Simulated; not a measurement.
Calculated with an electronic-structure code (gas phase, PBE0-D4/def2-TZVP geometries, no zero-point term in ΔE). CCSD(T)/CBS is the MP2 limit (def2-TZVPP, def2-QZVPP) plus CCSD(T) − MP2 in def2-TZVPP, frozen cores. Functionals use def2-TZVPP. Scalar relativity is left out up to krypton. Each species was taken in one conformer, which may not be the lowest.

Reaction (redistribution): `O=C[SiH](Cl)O[SiH3]` + `CC[CH2][ZnH]` → `CC[SiH](Cl)O[SiH3]` + `O=C[CH2][ZnH]`

`O=C[SiH](Cl)O[SiH3]`:

```xyz
11

O    -0.214   -1.923    0.550
C    -0.449   -1.728   -0.618
Si   -0.125    0.017   -1.347
Cl   -1.955    0.712   -1.952
O     0.505    0.916   -0.172
Si    0.565    1.082    1.472
H    -0.868   -2.550   -1.243
H     0.766    0.003   -2.525
H     0.889    2.505    1.739
H    -0.747    0.748    2.074
H     1.634    0.216    2.021
```

`CC[CH2][ZnH]`:

Cartesian coordinates in Å:
```
C -0.338 0.162 -1.390
C -0.344 -0.815 -0.226
C -0.217 -0.129 1.133
Zn 1.384 0.972 1.369
H 0.609 0.712 -1.443
H -0.476 -0.344 -2.349
H -1.137 0.901 -1.286
H -1.272 -1.401 -0.265
H 0.467 -1.539 -0.360
H -1.088 0.517 1.302
H -0.240 -0.872 1.939
H 2.652 1.836 1.576
```

`CC[SiH](Cl)O[SiH3]`:

Z-matrix (Å, degrees):
```
C
C 1 1.526
H 1 1.092 2 111.3
H 1 1.092 2 111.2 3 120.1
H 1 1.092 2 111.3 3 -120.0
Si 2 1.853 1 114.3 3 179.5
H 2 1.097 1 110.7 3 58.9
H 2 1.096 1 110.9 3 -58.7
O 6 1.626 2 110.0 1 -58.0
Cl 6 2.066 2 109.4 1 61.1
H 6 1.481 2 112.9 1 179.4
Si 9 1.641 6 144.6 2 142.0
H 12 1.485 9 110.4 6 53.5
H 12 1.483 9 107.4 6 173.0
H 12 1.484 9 110.1 6 -67.5
```

`O=C[CH2][ZnH]`:

Cartesian coordinates in Å:
```
O -1.321 0.214 -1.623
C -1.125 0.177 -0.431
C 0.110 0.597 0.244
Zn 1.349 -0.936 0.289
H -1.912 -0.230 0.244
H 0.629 1.374 -0.324
H -0.071 0.913 1.274
H 2.341 -2.109 0.326
```

```tsv
level	ΔE (eV)
PBE-D4	-0.92
r2SCAN	-0.97
PBE0	-0.96
SCS-MP2/def2-TZVPP	-0.87
CCSD/def2-TZVPP	-0.88
CCSD(T)/def2-TZVPP	-0.87
MP2/def2-QZVPP	-0.93
CCSD/CBS(def2)	-0.88
```

Q: What does CCSD(T)/CBS give? (Estimate.)

A: the program gave: -0.88 eV. The listed levels differ from it by -0.04, -0.09, -0.08, 0.01, 0.00, 0.01, -0.05, 0.00 eV.

Largest T1 diagnostic among the species: 0.016.

In def2-TZVPP, CCSD(T) changes the Hartree–Fock value by +0.11 eV (the triples alone add +0.01 eV) and MP2 by +0.06 eV. From PBE to PBE0 (25 % exact exchange), in def2-TZVPP and without D4, ΔE moves by −0.04 eV.

Wall times of runs on species here (8 to 15 atoms): PBE-D4/def2-TZVPP single point (4 runs), 1.1 to 4.1 s each on 2 to 4 threads, plus one NVIDIA H100 GPU for one of the runs; MP2/def2-QZVPP single point (2 runs), 7.5 to 32 s each on 2 to 4 threads, plus one NVIDIA H100 GPU for one of the runs; PBE0-D4/def2-TZVP relaxation (4 runs), 11 s to 3 min each on 2 to 4 threads, plus one NVIDIA H100 GPU for one of the runs; PBE0-D4/def2-TZVP vibrational analysis (2 runs), 3.4 to 5.3 min each on 2 to 4 threads, plus one NVIDIA H100 GPU for one of the runs. They ran on various AMD EPYC and Arm Neoverse processors (where recorded). Some hosts and some GPUs were shared, so the times are rough. The program was a development build.
